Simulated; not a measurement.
Program: an electronic-structure code. Geometries: PBE0-D4/def2-TZVP. ΔE: electronic, gas phase. CCSD(T)/CBS adds triple-zeta CCSD(T) − MP2 to the extrapolated MP2 energy (def2 sets, frozen cores). This one scheme is used for every species. Functionals use def2-TZVPP. Scalar relativity is left out up to krypton.

Reaction (ligand exchange at a Cu–C bond): `[Cu][c]1ccccc1` + `[SiH3]N[SiH3]` → `[SiH3][N]([SiH3])[Cu]` + `c1ccccc1`

`[Cu][c]1ccccc1`:

```xyz
12

Cu   -1.113   -0.128   -3.031
C    -0.464   -0.053   -1.263
C    -0.291   -1.217   -0.511
C     0.188   -1.163    0.792
C     0.503    0.058    1.370
C     0.337    1.223    0.637
C    -0.142    1.167   -0.666
H    -0.529   -2.186   -0.936
H     0.314   -2.080    1.357
H     0.877    0.101    2.387
H     0.581    2.183    1.079
H    -0.261    2.095   -1.215
```

`[SiH3]N[SiH3]`:

```xyz
10

Si   -1.231   -0.373    0.885
N     0.314    0.278    0.474
Si    1.124    0.269   -1.049
H    -1.687   -1.191   -0.265
H    -2.243    0.686    1.158
H    -1.143   -1.220    2.105
H     0.784    0.781    1.214
H     0.363   -0.631   -1.951
H     2.521   -0.223   -0.906
H     1.197    1.623   -1.666
```

`[SiH3][N]([SiH3])[Cu]`:

Cartesian coordinates in Å:
```
Si 0.222 -1.001 1.152
N 0.553 0.149 -0.069
Si -0.583 0.958 -1.058
Cu 2.309 0.308 -0.569
H 1.194 -0.883 2.280
H -1.154 -0.794 1.691
H 0.308 -2.421 0.689
H -0.135 2.349 -1.366
H -0.812 0.303 -2.383
H -1.903 1.031 -0.367
```

`c1ccccc1`:

```xyz
12

C     0.609   -0.296   -1.211
C     0.433   -1.292   -0.262
C    -0.175   -0.996    0.950
C    -0.609    0.296    1.211
C    -0.433    1.292    0.262
C     0.175    0.996   -0.950
H     1.084   -0.527   -2.158
H     0.772   -2.301   -0.466
H    -0.312   -1.775    1.692
H    -1.084    0.527    2.158
H    -0.772    2.301    0.466
H     0.312    1.775   -1.692
```

CCSD(T)/CBS gives -0.47 eV.

(1) Another level gave -0.48 eV. Which?
A. PBE-D4/def2-TZVPP
B. LC-ωPBE/def2-TZVPP
C. B2PLYP/def2-TZVPP
D. MP2/def2-TZVPP

Largest T1 diagnostic among the species: 0.026, so the coupled-cluster value is less sure than usual.

Answers

(1) B. LC-ωPBE -0.48, PBE-D4 -0.23, MP2/def2-TZVPP -0.41, B2PLYP -0.36 eV.

From PBE to PBE0 (25 % exact exchange), in def2-TZVPP and without D4, ΔE moves by −0.16 eV. At CCSD(T), def2-SVP lies −0.10 eV from the extrapolated value and def2-TZVPP +0.03 eV. Leaving LDA and LC-ωPBE aside and taking each functional with its dispersion term where it has one, the values, not all of them listed here, spread over 0.31 eV, from BHLYP-D4 to BLYP-D4.

CCSD(T)/CBS has its own doubt, a few kJ/mol, so smaller differences from it don't rank the levels.

Wall times of runs on species here (10 to 12 atoms): PBE-D4/def2-TZVPP single point (4 runs), 2.8 to 11 s each on 2 to 4 threads, plus one NVIDIA H100 GPU for one of the runs; PBE0-D4/def2-TZVPP single point (4 runs), 2.9 to 11 s each on 2 to 4 threads, plus one NVIDIA H100 GPU for one of the runs; CCSD(T)/def2-SVP single point (2 runs), 3.7 to 7 s each on 2 to 4 threads; PBE0-D4/def2-TZVP vibrational analysis (3 runs), 2.2 to 3.6 min each on 2 to 4 threads, plus one NVIDIA H100 GPU for one of the runs. They ran on various AMD EPYC and Arm Neoverse processors (where recorded). Some hosts and some GPUs were shared, so the times are rough. The program was a development build.
